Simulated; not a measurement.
Results of a calculation; reference values are marked as such.
Species: Rf. Configuration: [Rn] 5f14 6d2 7s1 7d1 (not the ground configuration).

Code: a radial shooting solver on a logarithmic mesh with Libxc functionals. Model: scalar-relativistic Kohn-Sham, SCAN, spin-polarised, spherical densities, finite nucleus; open shells are filled with parallel spins first (spin-orbit coupling, left out, can overturn this in heavy ions); meta-GGA in the generalised Kohn-Sham scheme; Fermi nuclear charge, rms radius 5.95 fm (estimated from 0.836 A^(1/3) + 0.57 fm).

Energy parts (hartree):
total: -38466.3701
kinetic: 48114.4242
electron-nucleus: -100004.6629
Hartree: 14017.7120
exchange-correlation: -593.8435

Orbitals (lengths in bohr, moments of r in powers of bohr; r(max) is where P^2 peaks):
[
 {"orbital": "1s up", "occ.": "1", "eigenvalue (hartree)": "-5799.275", "<r^2>": "0.0001811", "r(max)": "0.006350", "<r>": "0.01124"},
 {"orbital": "1s down", "occ.": "1", "eigenvalue (hartree)": "-5799.274", "<r^2>": "0.0001811", "r(max)": "0.006350", "<r>": "0.01124"},
 {"orbital": "2s up", "occ.": "1", "eigenvalue (hartree)": "-1141.286", "<r^2>": "0.002658", "r(max)": "0.03944", "<r>": "0.04710"},
 {"orbital": "2s down", "occ.": "1", "eigenvalue (hartree)": "-1141.285", "<r^2>": "0.002658", "r(max)": "0.03944", "<r>": "0.04710"},
 {"orbital": "2p up", "occ.": "3", "eigenvalue (hartree)": "-899.1103", "<r^2>": "0.002576", "r(max)": "0.03520", "<r>": "0.04576"},
 {"orbital": "2p down", "occ.": "3", "eigenvalue (hartree)": "-899.1093", "<r^2>": "0.002576", "r(max)": "0.03520", "<r>": "0.04576"},
 {"orbital": "3s up", "occ.": "1", "eigenvalue (hartree)": "-299.8519", "<r^2>": "0.01711", "r(max)": "0.1128", "<r>": "0.1221"},
 {"orbital": "3s down", "occ.": "1", "eigenvalue (hartree)": "-299.8518", "<r^2>": "0.01711", "r(max)": "0.1128", "<r>": "0.1221"},
 {"orbital": "3p up", "occ.": "3", "eigenvalue (hartree)": "-234.2328", "<r^2>": "0.01948", "r(max)": "0.1189", "<r>": "0.1294"},
 {"orbital": "3p down", "occ.": "3", "eigenvalue (hartree)": "-234.2327", "<r^2>": "0.01948", "r(max)": "0.1189", "<r>": "0.1294"},
 {"orbital": "3d up", "occ.": "5", "eigenvalue (hartree)": "-187.7702", "<r^2>": "0.01647", "r(max)": "0.09810", "<r>": "0.1188"},
 {"orbital": "3d down", "occ.": "5", "eigenvalue (hartree)": "-187.7696", "<r^2>": "0.01647", "r(max)": "0.09810", "<r>": "0.1188"},
 {"orbital": "4s up", "occ.": "1", "eigenvalue (hartree)": "-82.17696", "<r^2>": "0.07709", "r(max)": "0.2503", "<r>": "0.2614"},
 {"orbital": "4s down", "occ.": "1", "eigenvalue (hartree)": "-82.17580", "<r^2>": "0.07709", "r(max)": "0.2503", "<r>": "0.2614"},
 {"orbital": "4p up", "occ.": "3", "eigenvalue (hartree)": "-60.81933", "<r^2>": "0.09365", "r(max)": "0.2736", "<r>": "0.2872"},
 {"orbital": "4p down", "occ.": "3", "eigenvalue (hartree)": "-60.81840", "<r^2>": "0.09365", "r(max)": "0.2736", "<r>": "0.2872"},
 {"orbital": "4d up", "occ.": "5", "eigenvalue (hartree)": "-43.02637", "<r^2>": "0.1012", "r(max)": "0.2762", "<r>": "0.2968"},
 {"orbital": "4d down", "occ.": "5", "eigenvalue (hartree)": "-43.02511", "<r^2>": "0.1012", "r(max)": "0.2762", "<r>": "0.2968"},
 {"orbital": "4f up", "occ.": "7", "eigenvalue (hartree)": "-25.55526", "<r^2>": "0.09414", "r(max)": "0.2352", "<r>": "0.2852"},
 {"orbital": "4f down", "occ.": "7", "eigenvalue (hartree)": "-25.55400", "<r^2>": "0.09414", "r(max)": "0.2352", "<r>": "0.2852"},
 {"orbital": "5s up", "occ.": "1", "eigenvalue (hartree)": "-19.60200", "<r^2>": "0.3093", "r(max)": "0.5054", "<r>": "0.5262"},
 {"orbital": "5s down", "occ.": "1", "eigenvalue (hartree)": "-19.60005", "<r^2>": "0.3094", "r(max)": "0.5054", "<r>": "0.5262"},
 {"orbital": "5p up", "occ.": "3", "eigenvalue (hartree)": "-12.69903", "<r^2>": "0.4026", "r(max)": "0.5701", "<r>": "0.5992"},
 {"orbital": "5p down", "occ.": "3", "eigenvalue (hartree)": "-12.69821", "<r^2>": "0.4026", "r(max)": "0.5701", "<r>": "0.5992"},
 {"orbital": "5d up", "occ.": "5", "eigenvalue (hartree)": "-6.46638", "<r^2>": "0.5345", "r(max)": "0.6311", "<r>": "0.6864"},
 {"orbital": "5d down", "occ.": "5", "eigenvalue (hartree)": "-6.46521", "<r^2>": "0.5342", "r(max)": "0.6311", "<r>": "0.6862"},
 {"orbital": "6s up", "occ.": "1", "eigenvalue (hartree)": "-2.96968", "<r^2>": "1.485", "r(max)": "1.051", "<r>": "1.152"},
 {"orbital": "6s down", "occ.": "1", "eigenvalue (hartree)": "-2.95249", "<r^2>": "1.470", "r(max)": "1.050", "<r>": "1.147"},
 {"orbital": "6p up", "occ.": "3", "eigenvalue (hartree)": "-1.40458", "<r^2>": "2.482", "r(max)": "1.289", "<r>": "1.483"},
 {"orbital": "6p down", "occ.": "3", "eigenvalue (hartree)": "-1.36552", "<r^2>": "2.389", "r(max)": "1.283", "<r>": "1.458"},
 {"orbital": "5f up", "occ.": "7", "eigenvalue (hartree)": "-0.80153", "<r^2>": "1.081", "r(max)": "0.7404", "<r>": "0.9449"},
 {"orbital": "5f down", "occ.": "7", "eigenvalue (hartree)": "-0.79246", "<r^2>": "1.054", "r(max)": "0.7396", "<r>": "0.9361"},
 {"orbital": "7s up", "occ.": "1", "eigenvalue (hartree)": "-0.38461", "<r^2>": "10.11", "r(max)": "2.637", "<r>": "3.000"},
 {"orbital": "6d up", "occ.": "2", "eigenvalue (hartree)": "-0.25390", "<r^2>": "7.229", "r(max)": "1.901", "<r>": "2.477"},
 {"orbital": "7d up", "occ.": "1", "eigenvalue (hartree)": "-0.02583", "<r^2>": "144.6", "r(max)": "9.939", "<r>": "11.35"}
]

The highest occupied level is 7d up at -0.703 eV. Summed over all electrons, <r^2> = 213.4 bohr^2, which gives a Langevin (diamagnetic) susceptibility term of -169 x 10^-6 cm^3/mol. Spin moment in Bohr magnetons: 4. The electron density at the nucleus is 1.95e+07 e/bohr^3 (large components only).

Empty levels of this run are not shown, since the potential may be unsettled where no density lies.

Cost: the calculation behind this took 0.39 s of wall time on one thread (processor not recorded).
